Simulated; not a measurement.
Species: Db9+. Configuration: [Rn] 5f10.

Method: scalar-relativistic Kohn-Sham, PBE, spin-polarised, spherical densities, finite nucleus; open shells are filled with parallel spins first (spin-orbit coupling, left out, can overturn this in heavy ions); Fermi nuclear charge, rms radius 5.96 fm (estimated from 0.836 A^(1/3) + 0.57 fm); computed with a radial shooting solver on a logarithmic mesh with Libxc functionals.

Energy parts (hartree):
total: -39426.1769
kinetic: 49630.2633
electron-nucleus: -102265.7259
Hartree: 13806.6240
exchange-correlation: -597.3383

Orbitals (lengths in bohr, moments of r in powers of bohr):
| orbital | occ. | eigenvalue (hartree) | <r^4> |
|---|---|---|---|
| 1s down | 1 | -5945.289 | 9.317e-08 |
| 1s up | 1 | -5945.289 | 9.317e-08 |
| 2s up | 1 | -1177.877 | 0.00001185 |
| 2s down | 1 | -1177.876 | 0.00001185 |
| 2p up | 3 | -924.4409 | 0.00001275 |
| 2p down | 3 | -924.4395 | 0.00001275 |
| 3s up | 1 | -313.7970 | 0.0004179 |
| 3s down | 1 | -313.7644 | 0.0004178 |
| 3p up | 3 | -245.4303 | 0.0005655 |
| 3p down | 3 | -245.3947 | 0.0005655 |
| 3d up | 5 | -197.9999 | 0.0004478 |
| 3d down | 5 | -197.9714 | 0.0004477 |
| 4s up | 1 | -90.11066 | 0.007935 |
| 4s down | 1 | -90.09019 | 0.007935 |
| 4p up | 3 | -67.90360 | 0.01202 |
| 4p down | 3 | -67.88698 | 0.01202 |
| 4d up | 5 | -49.82501 | 0.01466 |
| 4d down | 5 | -49.80597 | 0.01464 |
| 4f up | 7 | -32.16508 | 0.01407 |
| 4f down | 7 | -32.13421 | 0.01404 |
| 5s up | 1 | -25.80861 | 0.1212 |
| 5s down | 1 | -25.71764 | 0.1206 |
| 5p up | 3 | -18.53903 | 0.2086 |
| 5p down | 3 | -18.42681 | 0.2080 |
| 5d up | 5 | -12.11861 | 0.3645 |
| 5d down | 5 | -11.99679 | 0.3651 |
| 6s up | 1 | -8.04062 | 2.026 |
| 6s down | 1 | -7.95361 | 2.063 |
| 5f up | 7 | -6.11593 | 0.9576 |
| 5f down | 3 | -5.99910 | 0.9844 |
| 6p up | 3 | -5.98517 | 4.066 |
| 6p down | 3 | -5.92551 | 4.160 |
| 6d up | 0 | -4.13750 | 9.612 |
| 6d down | 0 | -4.10283 | 9.866 |
| 7s up | 0 | -3.64545 | 25.87 |
| 7s down | 0 | -3.62504 | 26.34 |
| 7p up | 0 | -2.95478 | 47.67 |
| 7p down | 0 | -2.93968 | 48.56 |
| 6f up | 0 | -2.59220 | 34.20 |
| 6f down | 0 | -2.57625 | 35.14 |

The highest occupied level is 6p down at -161.24 eV. Summed over all electrons, <r^2> = 31.64 bohr^2, which gives a Langevin (diamagnetic) susceptibility term of -25.1 x 10^-6 cm^3/mol. The spin density at the nucleus is -25.2 e/bohr^3 (1s 0.1, 2s -6.7, 3s -45.8, 4s 42.2, 5s -120.8, 6s 105.9). Spin moment in Bohr magnetons: 4. The density falls to 0.001 e/bohr^3 at r = 2.59 bohr. For comparison, the ionisation energy in NIST's Atomic Spectra Database is 172 eV (theoretical). In exact Kohn-Sham theory the highest level is minus the ionisation energy, but local and semilocal functionals leave it too shallow, through self-interaction and a potential that decays too fast; potentials with the right tail come closer.

Time and hardware: the run behind this needed 0.37 s of wall time on one thread (processor not recorded).
